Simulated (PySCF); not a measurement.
From a computed spectrum to the compound

A species of 5 atoms with charge 2 has these harmonic modes (PBE0, small Gaussian bases with core potentials, PySCF 2.14.0):

```tsv
cm⁻¹	km/mol	symmetry
90	6.3	b2
154	5.8	b1
428	7.9	a1
494	14.5	b2
737	35.3	b1
840	253.8	a1
869	1.4	a1
907	131.6	b2
2119	366.7	a1
```

(1) Which species is it, and in which structure?

Answers

(1) [Ce(CO3)]2+ (singlet):
```xyz
5

Ce    0.0000    0.0000   -0.7195
O     1.0842    0.0000    0.9430
O    -1.0842    0.0000    0.9430
C     0.0000    0.0000    1.8612
O     0.0000    0.0000    3.0107
```
Ideal gas at 298.15 K and 1 bar: S = 316.1 J/(mol K), Cp = 70.6 J/(mol K), H − H(0 K) = 15.6 kJ/mol (rigid rotor, harmonic modes, spin degeneracy alone). 
 The answer isn't unique; the calculation gave this one.

Run time: the PySCF run behind this (5 atoms in its input) took 44 s of wall time on 2 threads of Arm Neoverse V1. The host was shared with other jobs, which can slow a run.
